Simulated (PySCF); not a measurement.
**Mayer bond orders and bond lengths**

C7H4FNO.
SMILES with atom numbers: `[CH:1]#[C:2][C:3](=[CH2:4])[c:5]1[cH:6][o:7][n:8][c:9]1[F:10]` (hydrogens: H11 on C1; H12, H13 on C4; H14 on C6)

Structure used (GFN2-xTB), in Å, numbered top down from 1:
```xyz
14
C7H4FNO angstrom
C     -1.4634    2.4335   -0.7154
C     -1.1544    1.3582   -0.2821
C     -0.7936    0.0842    0.2339
C     -1.6707   -0.6591    0.9158
C      0.5767   -0.3303   -0.0367
C      1.5542    0.3458   -0.7204
O      2.6802   -0.3706   -0.7542
N      2.4960   -1.5347   -0.1025
C      1.2661   -1.5270    0.3252
F      0.7779   -2.5440    1.0089
H     -1.7398    3.3728   -1.0922
H     -2.6724   -0.3062    1.0884
H     -1.4159   -1.6249    1.3135
H      1.5583    1.3018   -1.2044
```

Bond orders from the PBE0/pcSseg-1 density (PySCF). The structure is a single GFN2-xTB conformer in the gas phase; no vibrational or solvent corrections.

Task: Where do the orders between heavy atoms depart from those drawn in the SMILES?

Result: The largest departure is 0.647, at C1–C2 (drawn triple, 2.353), counting aromatic bonds as 1.5. Drawn double or triple, more than 0.30 short of the drawn order: C1–C2 (2.353). The bonds drawn aromatic range from 0.99 to 1.63.

Task: Give the Mayer order of every bond, beside its length.

Result: 
```csv
bond,drawn as,length (Å),Mayer order
C1–C2,triple,1.200,2.353
C2–C3,single,1.421,0.977
C3–C4,double,1.337,1.962
C3–C5,single,1.457,0.981
C5–C6,aromatic,1.371,1.568
C6–O7,aromatic,1.335,1.071
O7–N8,aromatic,1.347,0.988
N8–C9,aromatic,1.302,1.633
C9–F10,single,1.319,0.996
C9–C5,aromatic,1.428,1.235
C1–H11,single,1.049,1.154
C4–H12,single,1.076,0.927
C4–H13,single,1.075,0.916
C6–H14,single,1.072,0.972
```

Bonds between the same two heavy elements. C–C: lowest C2–C3 (0.977, 1.421 Å), highest C1–C2 (2.353, 1.200 Å); in 1 of the 15 pairs the longer bond (by over 0.003 Å) has the higher order (by 0.02 or more).

Task: Sum the orders of all bonds at each heavy atom with more than one neighbour and set the sums beside the valence in the SMILES.

Result: C1 3.507 (drawn 4), C2 3.330 (drawn 4), C3 3.920 (drawn 4), C4 3.805 (drawn 4), C5 3.784 (drawn 4), C6 3.611 (drawn 4), O7 2.059 (drawn 2), N8 2.621 (drawn 3), C9 3.864 (drawn 4). Orders between atoms that aren't bonded are not in these sums.

The Mayer order sums products of elements of PS (density times overlap matrix) between the two atoms' basis functions, so it depends on the basis set.

The PBE0/pcSseg-1 NMR shielding run behind this (14 atoms in its input) took 49 s of wall time on one thread (processor not recorded).
